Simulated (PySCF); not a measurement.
Spectrum to structure. Method used: TDDFT PBE0/def2-SVPD, vertical, gas phase, core orbitals frozen in the response in PySCF. Geometries: GFN2-xTB, one conformer each.

| state | E (eV) | λ (nm) | f |
| --- | --- | --- | --- |
| S1 | 5.57 | 222.6 | 0.0003 |
| S2 | 5.67 | 218.8 | 0.313 |
| S3 | 5.84 | 212.3 | 0.0002 |
| S4 | 6.52 | 190.2 | 0.0004 |
| S5 | 7.20 | 172.1 | 0.0097 |
| S6 | 7.24 | 171.4 | 0.289 |

Task: Which structure fits?
A. `O=C1COC1`
B. `F[C@@H]([SiH2][SiH2]F)C`
C. `C=C(F)C#CC`

Result: C. Its S1 lies at 5.57 eV; the nearest of the others has S1 at 6.20 eV. S1 is HOMO-1→LUMO (92%). Löwdin shares by element: HOMO carbon 83% or more (atoms not listed hold the other 17%); LUMO carbon 78% or more (atoms not listed hold the other 22%). At the same level the other candidates give, for their lowest levels:
- `C[C@@H](F)[SiH2][SiH2]F`: 6.20 eV (f 0.029); 6.70 eV (f 0.044); 7.01 eV (f 0.011); 7.23 eV (f 0.011); 7.61 eV (f 0.003); T1 5.42 eV; HOMO -8.31, LUMO -0.96 eV
- `O=C1COC1`: 4.40 eV (f 0.000); 5.58 eV (f 0.007); 7.25 eV (f 0.001); 7.35 eV (f 0.045); 7.40 eV (f 0.011); T1 3.80 eV; HOMO -7.90, LUMO -1.21 eV
Triplets come from the Tamm–Dancoff approximation.

Run times: 3 timed runs behind this (TDDFT PBE0/def2-SVPD; inputs of 9 to 14 atoms) took 12 to 36 s of wall time each, on one thread of Arm Neoverse V1 or Arm Neoverse V2 (where recorded). Some hosts were shared with other jobs, which can slow a run.
